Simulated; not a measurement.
Task: Valence configurations of neutral roentgenium (all share [Rn]). All-electron calculation, scalar-relativistic Kohn-Sham, r2SCAN, spin-unpolarised, spherical densities, finite nucleus; meta-GGA in the generalised Kohn-Sham scheme; Fermi nuclear charge, rms radius 6.05 fm (estimated from 0.836 A^(1/3) + 0.57 fm). Program: a radial shooting solver on a logarithmic mesh with Libxc functionals. Order these by energy: 5f14 6d8 7s1 7p2; 5f14 6d9.5 7s1 7p0.5; 5f14 6d9 7s1 7p1; 5f14 6d9.5 7s1.5; 5f14 6d10 7s1; 5f13.5 6d9.5 7s1.5 7p0.5; 5f12 6d10 7s2 7p1; 5f14 6d8 7p3; 5f13 6d10 7s2; 5f14 6d9 7p2.

Result: From the lowest, in eV above it: 5f14 6d9.5 7s1.5 0.000; 5f14 6d10 7s1 0.914; 5f14 6d9.5 7s1 7p0.5 4.230; 5f14 6d9 7s1 7p1 8.072; 5f14 6d8 7s1 7p2 17.270; 5f14 6d9 7p2 17.479; 5f14 6d8 7p3 27.642; 5f13.5 6d9.5 7s1.5 7p0.5 33.398; 5f13 6d10 7s2 60.073; 5f12 6d10 7s2 7p1 136.50. A standard periodic table (an extrapolation for this element) lists [Rn] 5f14 6d10 7s1 as the ground configuration; this level of theory puts 5f14 6d9.5 7s1.5 lower, by 0.914 eV. The energies are those of spherical spin-averaged densities, not of single terms.

Cost: 10 timed runs behind this took 0.19 to 0.25 s of wall time each (median 0.21 s), on one thread (processor not recorded).
